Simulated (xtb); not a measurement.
C6H13, charge +1, singlet, geometry from GFN2-xTB (a state made from the parent by changing its charge); xtb 6.7.1 with GFN2-xTB with ALPB(dmf).

The xtb input:
```
$ xtb mol.xyz --gfn 2 --chrg 1 --alpb dmf --json

# file mol.xyz
19

C     -2.68553839     0.32747214     0.07489100
C     -1.40792700     0.38506938    -0.62675401
C     -0.44259839    -0.67273470    -0.60971474
C      0.20168605     0.23508956     0.50384375
C      1.67857842     0.52058965     0.20664098
C      2.51676723    -0.74611260     0.31022722
H     -2.70840184    -0.41807609     0.86674351
H     -3.41894016     0.02097921    -0.68203468
H     -3.02297345     1.29426897     0.44477559
H     -1.25055698     1.21106013    -1.31321881
H      0.20187877    -0.77017089    -1.47590578
H     -0.76864188    -1.63542649    -0.23299254
H      0.05103654    -0.26451498     1.46145091
H     -0.29043690     1.22369428     0.60711620
H      1.78764034     0.96450619    -0.78363911
H      2.03403421     1.24982363     0.93690453
H      2.23465583    -1.48416489    -0.43531127
H      2.42270983    -1.19313211     1.29631335
H      3.56218835    -0.49508757     0.15499300
```

The log (banner, timings and long lists left out):

```
   ID    Z sym.   atoms
    1    6 C      1-6
    2    1 H      7-19

           -------------------------------------------------
          |                Calculation Setup                |
           -------------------------------------------------

           -------------------------------------------------
          |                 G F N 2 - x T B                 |
           -------------------------------------------------

      * Solvation model:               ALPB
        Solvent                        dmf
        Parameter file                 internal GFN2-xTB/ALPB
        Dielectric constant                3.7000E+01
        Reference state                gsolv [1 M gas/solution]
        Free energy shift                  6.0086E-03 Eh       3.7705E+00 kcal/mol
        Temperature                        2.9815E+02 K
        Density                            9.5000E-01 kg/L
        Solvent mass                       7.3100E+01 g/mol
        Interaction kernel             P16
        Born radius scaling (c1)           1.8540E+00
        Born radii integrator          GBOBC
        Born offset                        0.0000E+00 a0       0.0000E+00 AA
        H-bond correction              true
        Ion screening                  false
        Surface tension                    1.0000E-05 Eh       1.5569E+01 dyn/cm
        Grid points                               230 per atom

          ...................................................
          :                      SETUP                      :
          :.................................................:
          :  # basis functions                  37          :
          :  # atomic orbitals                  37          :
          :  # shells                           25          :
          :  # electrons                        36          :
          :  max. iterations                   250          :
          :  Hamiltonian                  GFN2-xTB          :
          :  restarted?                      false          :
          :  GBSA solvation                   true          :
          :  PC potential                    false          :
          :  electronic temp.          300.0000000     K    :
          :  accuracy                    1.0000000          :
          :  -> integral cutoff          0.2500000E+02      :
          :  -> integral neglect         0.1000000E-07      :
          :  -> SCF convergence          0.1000000E-05 Eh   :
          :  -> wf. convergence          0.1000000E-03 e    :
          :  Broyden damping             0.4000000          :
          :  net charge                          1          :
          :  unpaired electrons                  0          :
          ...................................................

 iter      E             dE          RMSdq      gap      omega  full diag
   1    -19.3092820 -0.193093E+02  0.327E+00    4.91       0.0  T
   2    -19.3674623 -0.581803E-01  0.177E+00    3.07       1.0  T
   3    -19.3713445 -0.388218E-02  0.110E+00    3.62       1.0  T
   4    -19.3750763 -0.373183E-02  0.244E-01    3.14       1.0  T
   5    -19.3759481 -0.871726E-03  0.809E-02    3.24       1.0  T
   6    -19.3759649 -0.167989E-04  0.411E-02    3.24       1.0  T
   7    -19.3759655 -0.631256E-06  0.529E-03    3.25       4.3  T
   8    -19.3759657 -0.263657E-06  0.180E-03    3.25      12.7  T
   9    -19.3759658 -0.389857E-08  0.715E-04    3.25      32.1  T
  10    -19.3759658 -0.114281E-08  0.218E-04    3.25     105.4  T

   *** convergence criteria satisfied after 10 iterations ***

         :::::::::::::::::::::::::::::::::::::::::::::::::::::
         ::                     SUMMARY                     ::
         :::::::::::::::::::::::::::::::::::::::::::::::::::::
         :: total energy             -19.071380529627 Eh    ::
         :: total w/o Gsasa/hb       -19.059211497635 Eh    ::
         :: gradient norm              0.003789020891 Eh/a0 ::
[...]
             Fermi-level           -0.3974190 Eh          -10.8143 eV

     #   Z          covCN         q      C6AA      α(0)
     1   6 C        3.754    -0.161    23.692     6.941
     2   6 C        3.431     0.071    22.107     7.169
     3   6 C        3.802    -0.070    21.835     6.653
     4   6 C        4.339    -0.043    21.261     6.548
     5   6 C        3.800    -0.063    21.713     6.634
     6   6 C        3.753    -0.131    23.074     6.850
     7   1 H        0.925     0.117     1.639     2.002
     8   1 H        0.924     0.171     1.258     1.754
     9   1 H        0.925     0.121     1.607     1.982
    10   1 H        0.925     0.136     1.491     1.909
    11   1 H        0.925     0.122     1.594     1.974
    12   1 H        0.925     0.123     1.590     1.972
    13   1 H        0.924     0.125     1.571     1.960
    14   1 H        0.922     0.148     1.407     1.855
    15   1 H        0.924     0.076     2.025     2.225
    16   1 H        0.924     0.076     2.017     2.221
    17   1 H        0.925     0.061     2.182     2.310
    18   1 H        0.925     0.058     2.222     2.331
    19   1 H        0.925     0.063     2.162     2.299

 Mol. C6AA /au·bohr⁶  :       2059.949755
 Mol. C8AA /au·bohr⁸  :      44771.436451
 Mol. α(0) /au        :         67.590208

Wiberg/Mayer (AO) data.
largest (>0.10) Wiberg bond orders for each atom

 ---------------------------------------------------------------------------
     #   Z sym  total        # sym  WBO       # sym  WBO       # sym  WBO
 ---------------------------------------------------------------------------
     1   6 C    3.971 --     2 C    1.144     7 H    0.962     9 H    0.951
                             8 H    0.864
     2   6 C    3.831 --     3 C    1.153     1 C    1.144    10 H    0.951
                             4 C    0.320    14 H    0.111
     3   6 C    3.954 --     2 C    1.153    12 H    0.961    11 H    0.955
                             4 C    0.818
     4   6 C    3.946 --     5 C    0.973    13 H    0.944    14 H    0.826
                             3 C    0.818     2 C    0.320
     5   6 C    3.980 --     6 C    1.016     4 C    0.973    15 H    0.970
                            16 H    0.965
     6   6 C    3.987 --     5 C    1.016    18 H    0.985    17 H    0.983
                            19 H    0.977
     7   1 H    0.986 --     1 C    0.962
     8   1 H    0.968 --     1 C    0.864
     9   1 H    0.985 --     1 C    0.951
    10   1 H    0.982 --     2 C    0.951
    11   1 H    0.985 --     3 C    0.955
    12   1 H    0.985 --     3 C    0.961
    13   1 H    0.984 --     4 C    0.944
    14   1 H    0.978 --     4 C    0.826     2 C    0.111
    15   1 H    0.994 --     5 C    0.970
    16   1 H    0.994 --     5 C    0.965
    17   1 H    0.996 --     6 C    0.983
    18   1 H    0.997 --     6 C    0.985
    19   1 H    0.995 --     6 C    0.977
 ---------------------------------------------------------------------------

Topologies differ in total number of bonds
Writing topology from bond orders to xtbtopo.mol

molecular dipole:
                 x           y           z       tot (Debye)
 q only:       -1.566       0.341      -0.181
   full:       -1.613       0.480      -0.174       4.301
molecular quadrupole (traceless):
                xx          xy          yy          xz          yz          zz
 q only:       10.502      -1.951      -4.914       1.601       0.010      -5.589
  q+dip:        8.769      -1.827      -4.064       0.971      -0.999      -4.705
   full:        9.369      -1.775      -4.494       1.670      -0.386      -4.875

           -------------------------------------------------
          | TOTAL ENERGY              -19.071380529627 Eh   |
          | GRADIENT NORM               0.003789020891 Eh/α |
          | HOMO-LUMO GAP               3.247089828697 eV   |
           -------------------------------------------------

normal termination of xtb
```
